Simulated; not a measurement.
Someone proposes this structure and relaxes it. C3H4Cl, drawn as [CH2]C(=C)Cl.

```xyz
8

Cl     0.3886     2.2479     0.1455
C      1.0696    -0.3479     0.0220
C     -1.3599     0.0642    -0.0499
C      0.0597     0.5266     0.0328
H      0.8803    -1.4150    -0.0473
H      2.0969    -0.0029     0.0824
H     -1.5318    -0.4839    -1.0002
H     -1.6033    -0.5890     0.8146
```
Charge 0, spin multiplicity 2.

Problem. Where does a relaxation with PBE0-D3(BJ)/def2-TZVP, unrestricted take it?

Solution. After 10 energy evaluations the energy has fallen by 42.9 kJ/mol and the intended bonds are there. The end point (Cs): first-order saddle, 321i cm⁻¹. The lowest imaginary mode moves mainly H8, H7. The symmetry of the start probably held the run here.
Pushed off the saddle, the structure relaxes by a further 61.0 kJ/mol and now the bonds are those of the previous point (now against before: C–C 1.38 against 1.32/1.45 Å; C–C–C–H torsions 0/180° against 0/97/180°): the twisted CH2 group has turned into the plane, giving the delocalised 2-chloroallyl radical. The end point (C2v): minimum.

Final geometry:
Distances (Å): Cl1–C4 1.744, C2–C4 1.376, C2–H5 1.083, C2–H6 1.080, C3–C4 1.376, C3–H7 1.083, C3–H8 1.080; angles (°): C4–C2–H5 119.2, C4–C2–H6 121.7, H5–C2–H6 119.0, C4–C3–H7 119.2, C4–C3–H8 121.7, H7–C3–H8 119.0, Cl1–C4–C2 117.3, Cl1–C4–C3 117.3, C2–C4–C3 125.4.

At the end point <S²> = 0.79. Bonds are judged by distance (1.2 times the sum of covalent radii, 1.32 for bridging hydrogen, 1.5 where pieces are held stiffly; atoms across a flat four-ring of two O, N, S or halogen bridges, and doubly bridged s-block atoms, are not joined).
